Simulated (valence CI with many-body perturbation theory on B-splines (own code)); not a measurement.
Values are calculated unless marked as measured or tabulated.
## A CI+MBPT run for Ds XXXVIII

The program does CI of the valence electrons with many-body perturbation theory for a frozen closed Dirac-Fock core.

Command, and the settings that its task file holds:

```sh
python run_cv.py task.json out
```

```
atom Ds  Z=110  mass_number=282  rms_radius_fm=6.0522
core [Xe] 4f14
valence 5s5
avg = 1
basis = S
breit = 1
cap = 10000
capref = 1200
cscale = 1
de = 0.0
dress = 0
eps = 2e-08
extrap = 1
h = 0.27
hh = 1
l2 = 3
lcore = 6
maxit = 60
n2 = 5
natural = 1
nlev = 21
nno = [3, 3, 3, 3, 1]
nroot = 26
nsp = [3, 3, 2, 2, 0]
pt2 = 1
qed = 1
rpa = 1
s1 = 1
s2 = 1
s3 = 1
screen = 1
tol = 2e-05
whole = 1
```

(1) What became of the run, and why?

Answers

(1) It gave no result: a shell was given more electrons than it holds. The program said: "a valence shell holds more than 4l+2 electrons".
